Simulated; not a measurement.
Consider the substitution at a C–N bond: `N/C(Cl)=C\O` + H₂Se → `O/C=C(/Cl)[SeH]` + NH₃.

Isolated molecules relaxed with PBE0-D4/def2-TZVP; ΔE leaves out vibrations. CCSD(T)/CBS is the MP2 limit (def2-TZVPP, def2-QZVPP) plus CCSD(T) − MP2 in def2-TZVPP, frozen cores. This one scheme is used for every species. Double bonds are as drawn, so ΔE can hold a change between cis and trans. DFT in def2-TZVPP. B3LYP here is the variant with VWN-RPA as its local correlation; programs differ in this. HSE06 is defined as in plane-wave codes. For Se outer-core shells are correlated without core-valence functions, which leaves a few kJ/mol of doubt a bond. Scalar relativity is left out up to krypton. Each species was taken in one conformer, which may not be the lowest.

`N/C(Cl)=C\O`:

Z-matrix (Å, degrees):
```
N
C 1 1.402
H 1 1.013 2 112.6
H 1 1.013 2 112.6 3 -122.7
Cl 2 1.745 1 119.7 3 61.4
C 2 1.332 1 120.1 3 -118.6
O 6 1.342 2 122.7 1 0.0
H 6 1.081 2 123.1 1 -180.0
H 7 0.971 6 105.7 2 0.0
```

H₂Se:

```xyz
3

Se   -0.518   -0.444   -0.050
H    -0.292    0.926   -0.521
H     0.810   -0.482    0.571
```

`O/C=C(/Cl)[SeH]`:

Cartesian coordinates in Å:
```
O 0.004 1.687 0.381
C 0.653 0.537 0.091
C -0.004 -0.564 -0.266
Cl 0.890 -1.986 -0.654
Se -1.889 -0.591 -0.470
H 0.628 2.330 0.725
H 1.738 0.542 0.132
H -2.020 -1.955 0.060
```

NH₃:

Z-matrix (Å, degrees):
```
N
H 1 1.013
H 1 1.013 2 107.1
H 1 1.013 2 107.1 3 -114.5
```

```csv
level,ΔE (kcal/mol),difference from CCSD(T)/CBS
PBE-D4,4.2,1.8
B97M-V,4.1,1.7
B3LYP-D4,3.9,1.5
r2SCAN0-D4,4.9,2.5
BHLYP-D4,4.3,1.9
PBE,4.9,2.5
r2SCAN,4.6,2.2
HSE06,5.3,2.9
BHLYP,5.8,3.4
LC-ωPBE,5.7,3.3
HF/def2-SVP,11.5,9.1
MP2/def2-SVP,8.6,6.2
CCSD(T)/def2-SVP,9.9,7.5
MP2/def2-TZVPP,1.1,-1.3
CCSD(T)/def2-TZVPP,3.0,0.6
HF/CBS(def2),6.1,3.7
CCSD(T)/CBS,2.4,0
```

Largest T1 diagnostic among the species: 0.012.

From BLYP to BHLYP (50 % exact exchange), in def2-TZVPP and without D4, ΔE moves by +1.2 kcal/mol. At CCSD(T), def2-SVP lies +7.5 kcal/mol from the extrapolated value and def2-TZVPP +0.6 kcal/mol.

CCSD(T)/CBS has its own doubt, a few kJ/mol and more with outer-core shells, so smaller differences from it don't rank the levels.

Wall times of runs on species here (3 to 9 atoms): PBE-D4/def2-TZVPP single point (4 runs), 0.8 to 4 s each; PBE0-D4/def2-TZVPP single point (4 runs), 0.46 to 6 s each; B3LYP-D4/def2-TZVPP single point (4 runs), 0.81 to 9 s each; B97M-V/def2-TZVPP single point (4 runs), 1.2 to 13 s each; MP2/def2-QZVPP single point (2 runs), 28 to 30 s each; CCSD(T)/def2-TZVPP single point (4 runs), 1.4 s to 3 min each. They ran on 2 to 4 threads of AMD EPYC 7R13 or Arm Neoverse V1. The hosts were shared, and the program was a development build.
